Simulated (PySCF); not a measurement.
# Spin states and ions at one geometry of Fr2(OH)2

PySCF 2.14.0, RKS PBE, Fr CRENBL with ECP78, O def2-SVP, H def2-SVP; non-relativistic Hamiltonian with scalar-relativistic core potentials where named; density fitting; no spin-orbit coupling; singlets restricted, open shells unrestricted. The geometry is relaxed for charge 0, singlet, vacuum:

```xyz
6

Fr    0.0000    0.0000    2.1354
Fr    0.0000    0.0000   -2.1354
O     1.7083    0.0000    0.0000
H     2.6842    0.0000    0.0000
O    -1.7083    0.0000    0.0000
H    -2.6842    0.0000    0.0000
```

Energies count from the relaxed state; an electron taken off or put on is at rest in vacuum. Charges and spins are Mulliken's.

```csv
state,energy (eV),spin squared,charge on Fr1 (e),spin on Fr1 (e),dipole about the centre of mass (D)
"charge 0, singlet, vacuum",0.00,0.00,0.45,0.00,0.00
"charge +1, doublet, vacuum",6.49,0.75,0.70,-0.01,0.00
```

**Question.** What does the state charge 0, triplet, vacuum give?

**Answer.** energy (eV) 3.38, spin squared 2.00, charge on Fr1 (e) 0.23, spin on Fr1 (e) 0.52, dipole about the centre of mass (D) 0.00.

With an electron taken off (doublet) the charges change, summed by element, by Fr +0.50 e, O +0.37 e, H +0.14 e. The vertical ionisation energy is 6.49 eV, against −ε(HOMO) = 3.64 eV of the relaxed state. The level lies 2.9 eV too high, as is usual for semilocal functionals and global hybrids, which keep a self-interaction error.

Open shells may have lower solutions than those found. Hard to converge, so the more doubtful: charge 0, triplet, vacuum; charge +1, doublet, vacuum.

Run times: 4 timed runs behind this (inputs of 6 atoms) needed 16 to 54 s of wall time each, on 2 threads of Intel Xeon Platinum 8488C (Sapphire Rapids). The hosts were shared with other jobs, which can slow a run.
